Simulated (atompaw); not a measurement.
**PBE PAW (atompaw) dataset for samarium (Sm), scalar-relativistic all-electron reference.**

```json
{
  "Element": "Sm (Z = 62)",
  "Generator": "atompaw 4.2.0.5",
  "Type": "PAW",
  "Functional": "PBE",
  "Relativity": "scalar-relativistic",
  "Frozen core": "[Kr] 4d10",
  "Valence charge": "16",
  "Reference configuration": "4f6 5s2 5p6 5d0 6s0 6p0 (charge +2)",
  "Partial waves": "5s (bound): rc 1.85 bohr; 6s (bound, empty): rc 2.70 bohr; 5p (bound): rc 2.55 bohr; 6p (bound, empty): rc 2.70 bohr; 5d (bound, empty): rc 2.70 bohr; 5d channel at -0.2 Ry: rc 2.10 bohr; 4f (bound): rc 1.05 bohr; 4f channel at -0.5 Ry: rc 1.05 bohr",
  "Local potential": "troulliermartins scheme with l = 4 at 0.5 Ry, radius 1.75 bohr",
  "Core correction": "smooth core density matched at 2.20 bohr",
  "Augmentation charge": "besselshape compensation charge, radius 2.55 bohr; PAW radius 2.70 bohr; waves and projectors: custom rrkj gramschmidtortho"
}
```

All-electron outer shells of the reference configuration (PBE, scalar-relativistic, ld1.x):

```json
{"shell": "4p", "level (eV)": "-260.69", "outermost node (bohr)": "0.30", "outermost maximum (bohr)": "0.56"}
{"shell": "4d", "level (eV)": "-142.03", "outermost node (bohr)": "0.28", "outermost maximum (bohr)": "0.59"}
{"shell": "5s", "level (eV)": "-56.65", "outermost node (bohr)": "0.69", "outermost maximum (bohr)": "1.27"}
{"shell": "5p", "level (eV)": "-36.53", "outermost node (bohr)": "0.74", "outermost maximum (bohr)": "1.43"}
{"shell": "4f", "level (eV)": "-15.71", "outermost node (bohr)": "–", "outermost maximum (bohr)": "0.61"}
{"shell": "6s", "level (eV)": "-13.78", "outermost node (bohr)": "1.68", "outermost maximum (bohr)": "3.23"}
{"shell": "5d", "level (eV)": "-13.62", "outermost node (bohr)": "0.83", "outermost maximum (bohr)": "2.03"}
{"shell": "6p", "level (eV)": "-9.81", "outermost node (bohr)": "1.98", "outermost maximum (bohr)": "3.90"}
```

(1) Does the generator finish with these settings?

Answers

(1) No. atompaw 4.2.0.5 stopped with "atompaw: The overlap operator has at least one negative eigenvalue!": the overlap operator built from these waves and projectors is not positive definite.

The atompaw run behind this lasted 5.4 s of wall time on one thread (processor not recorded).
